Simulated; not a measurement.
Results of a calculation; reference values are marked as such.
Species: Lr18+. Configuration: [Hg] 5f5 (the NIST ground configuration). Level of theory: Dirac Kohn-Sham, PBEsol, spin-unpolarised, spherical densities, finite nucleus; open shells fill j = l - 1/2 first; Fermi nuclear charge, rms radius 5.95 fm (estimated from 0.836 A^(1/3) + 0.57 fm) (a radial shooting solver on a logarithmic mesh with Libxc functionals).

Normalised radial functions P(r) = r R(r) (large component), r in bohr:

r,5p3/2,5d5/2
0.0009808,0.0049,0.0000
0.001287,0.0080,0.0001
0.001703,0.0131,0.0001
0.002254,0.0213,0.0003
0.002958,0.0340,0.0006
0.003914,0.0543,0.0014
0.005179,0.0851,0.0030
0.006798,0.1290,0.0062
0.008995,0.1918,0.0129
0.0119,0.2734,0.0265
0.01562,0.3641,0.0515
0.02067,0.4488,0.0980
0.02735,0.4826,0.1767
0.0359,0.4088,0.2916
0.0475,0.1706,0.4416
0.06284,-0.2137,0.5770
0.08249,-0.5697,0.5978
0.1091,-0.6210,0.3796
0.1444,-0.1407,-0.1171
0.1895,0.6015,-0.6596
0.2508,0.9190,-0.8292
0.3318,0.2477,-0.2795
0.4356,-0.9118,0.6900
0.5763,-1.5503,1.3888
0.7625,-1.2127,1.3014
1.001,-0.5445,0.7372
1.324,-0.1284,0.2384
1.752,-0.0141,0.0395
2.3,-0.0006,0.0030
3.043,0.0000,0.0001

5p3/2: eigenvalue -664.05 eV, 3 radial nodes at r = 0.0543, 0.152, 0.352 bohr, <r> = 0.617 bohr, 90 % of the charge inside 0.871 bohr. 5d5/2: eigenvalue -517.01 eV, 2 radial nodes at r = 0.136, 0.361 bohr, <r> = 0.676 bohr, 90 % of the charge inside 0.968 bohr.

The calculation behind this took 0.15 s of wall time on one thread (processor not recorded).
